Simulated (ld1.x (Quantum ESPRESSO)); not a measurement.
# Plane-wave convergence, TM potential for thorium

Th (Z = 90), norm-conserving Troullier–Martins (Kleinman–Bylander form), made with ld1.x (Quantum ESPRESSO) 7.5 (PBE, fully relativistic). Core [Rn], reference 5f0 6d3 7s1 7p0. Waves: 7s (bound): rc 3.90 bohr; 7p (bound, empty): rc 4.20 bohr; 5f (bound, empty): rc 0.40 bohr; 6d (bound): rc 4.15 bohr. Local part: the d channel. Core correction: a·sin(br)/r model core inside 0.20 bohr.

Open shells are filled in proportion to 2j + 1 (rel_dist='average').

The pseudo-atom Hamiltonian at the reference potential is diagonalised in spherical Bessel functions j_l(qr) that vanish at 20 bohr, with q² up to the cutoff. All-electron valence levels (Ry): 7s -0.2968, 7p1/2 -0.1092, 7p3/2 -0.0713, 5f5/2 -0.2265, 5f7/2 -0.1794, 6d3/2 -0.2071, 6d5/2 -0.1717.

Problem. How do the lowest levels (Ry) of each channel move with the cutoff, and are there ghosts?

Solution.

| cutoff (Ry) | s #1 | s #2 | p1/2 #1 | p1/2 #2 | p3/2 #1 | p3/2 #2 | f5/2 #1 | f5/2 #2 | f7/2 #1 | f7/2 #2 | d3/2 #1 | d5/2 #1 | Σ f·Δε (mRy) |
| --- | --- | --- | --- | --- | --- | --- | --- | --- | --- | --- | --- | --- | --- |
| 8 | -0.6580 | -0.2966 | -0.1092 | 0.0403 | -0.0711 | 0.0355 | 0.0911 | 0.1972 | 0.0911 | 0.1972 | -0.1838 | -0.1838 | 4.4 |
| 10 | -0.6626 | -0.2967 | -0.1092 | 0.0403 | -0.0711 | 0.0324 | 0.0911 | 0.1971 | 0.0911 | 0.1971 | -0.1851 | -0.1851 | 0.5 |
| 12 | -0.6627 | -0.2967 | -0.1092 | 0.0403 | -0.0712 | 0.0323 | 0.0911 | 0.1971 | 0.0911 | 0.1971 | -0.1852 | -0.1852 | 0.2 |
| 15 | -0.6635 | -0.2967 | -0.1092 | 0.0403 | -0.0712 | 0.0323 | 0.0911 | 0.1971 | 0.0911 | 0.1971 | -0.1852 | -0.1852 | 0.1 |
| 400 | -0.6640 | -0.2968 | -0.1092 | 0.0403 | -0.0712 | 0.0323 | 0.0910 | 0.1964 | 0.0910 | 0.1962 | -0.1852 | -0.1852 | 0.0 |

Result: ghost state, extra bound levels that the all-electron valence spectrum of the same l lacks: s at -9.0 eV (a true bound ghost makes a file unfit for plane-wave use); 10 mRy is reached at 8 Ry and 1 mRy at 10 Ry.

Note: ghost state, extra bound levels that the all-electron valence spectrum of the same l lacks: s at -9.0 eV. A true bound ghost makes a file unfit for plane-wave use. The potential misses its own reference levels by up to 0.3 eV. The 5f radius (0.40 bohr) lies inside the outermost node of the all-electron wave (0.46 bohr), which a nodeless pseudo-wave cannot match soundly. 4 of 7 tests not solved or not reliable.

The calculation behind this needed 3.9 s (wall time) on one thread (processor not recorded).
